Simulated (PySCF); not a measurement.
C₂H₂BF₂N, SMILES FB1C=N[C@H]1F. Heavy atoms are numbered as in [F:1][B:2]1[CH:3]=[N:4][C@H:5]1[F:6]. Hydrogens are named by the atom that carries them.

The structure is a stationary point at r2SCAN-D4/def2-SVP. The structure was generated by enumeration; whether it is a known compound was not checked.

The numbers are results of CAM-B3LYP/def2-TZVP run with PySCF, not measurements.

Atomic charges (e), one atom of each kind:

| atom | Löwdin | Mulliken |
|---|---|---|
| F1 | 0.36 | -0.21 |
| B2 | -0.65 | 0.16 |
| C3 (CH) | ? | -0.01 |
| N4 | 0.23 | -0.15 |
| C5 (CH) | ? | 0.15 |
| F6 | 0.14 | -0.21 |
| H on C3 | ? | 0.15 |
| H on C5 | ? | 0.12 |

Q: Complete the blanks. (The exact figures need the calculation; the answer reports its results.)

A: 
- C3 (CH), Löwdin: -0.07
- C5 (CH), Löwdin: -0.28
- H on C3, Löwdin: 0.14
- H on C5, Löwdin: 0.14

Q: Give the Mayer and Wiberg (Löwdin basis) orders of the bonds. (The exact figures need the calculation; the answer reports its results.)

A: 
| bond | Mayer | Wiberg |
|---|---|---|
| F1–B2 | 1.25 | 2.12 |
| B2–C3 | 1.05 | 1.24 |
| C3–N4 | 1.71 | 2.04 |
| B2–C5 | 1.00 | 1.12 |
| N4–C5 | 0.89 | 1.19 |
| C5–F6 | 1.04 | 1.69 |
